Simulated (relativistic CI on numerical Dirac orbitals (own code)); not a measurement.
Method of calculation: Dirac-Coulomb-Breit CI, orbitals from a KLI potential per configuration, model QED (radiative potential, 1s self-energy scaled to tabulated hydrogen-like ionisation energies), unscaled Slater integrals (own radial code, finite nucleus).

Configurations in the expansion (outside the closed core 1s2): 2s²2p², 2s2p³, 2p⁴, 2s²2p3s, 2s²2p3p, 2s²2p3d, 2p³3s, 2p³3p, 2p³3d, 2s2p²3s, 2s2p²3p, 2s2p²3d, 2s²2p4s, 2s²2p4p, 2s²2p4d, 2s²2p4f, 2s²3s², 2s²3s3p, 2s²3s3d, 2s²2p5s, 2s²3p², 2s²2p5p, 2s²2p5d, 2s²2p5f, 2s²2p5g, 2s²3p3d, 2s2p²4s, 2s2p3s², 2s²3d², 2s2p²4p, 2s2p²4d, 2s2p²4f, 2s2p3s3p, 2s2p3s3d, 2s2p3p², 2s2p3p3d. Levels of other configurations are missing.

At this charge energies of transitions that change n are usually good to better than 1 %, and those within a shell (Δn = 0) to a few per cent.

Outline of the computed level scheme of No XCVII. Lowest level of each configuration: 2s²2p² ³P0 at 0.0 eV; 2s2p³ ³P°2 at 7274.2 eV; 2p⁴ ³P2 at 14754.0 eV; 2s²2p3s ³P°0 at 23281.5 eV; 2s²2p3p ³D1 at 23426.3 eV; 2s2p²3s ⁵P1 at 23782.4 eV; 2s2p²3p ³P°1 at 23945.0 eV; 2s²2p3d ³F°2 at 25553.1 eV; 2s2p²3d ³D1 at 26058.9 eV.

Some strong electric-dipole decays among the lowest 45 levels: 2s²2p3d ³D°1 → 2s²2p² ³P0 (8.4e+15 s⁻¹); 2s2p²3d ³D3 → 2s2p³ ³P°2 (5.8e+15 s⁻¹); 2s²2p3d ³F°3 → 2s²2p² ¹D2 (5.8e+15 s⁻¹); 2s2p²3d ³D2 → 2s2p³ ¹P°1 (5.2e+15 s⁻¹); 2s²2p3d ³P°2 → 2s²2p² ³P1 (4.9e+15 s⁻¹); 2s2p²3p ³P°1 → 2s²2p² ³P0 (2.4e+15 s⁻¹); 2s2p²3p ³D°1 → 2s²2p² ³P0 (1.4e+15 s⁻¹); 2s²2p3s ³P°0 → 2s²2p² ³P1 (1.3e+15 s⁻¹).

LS names give the leading component of a level, which can be under half, so a name can repeat, a term be missing and a line seem to break the LS rules.

Cost: the run behind this needed 5 s of wall time on one thread (processor not recorded).
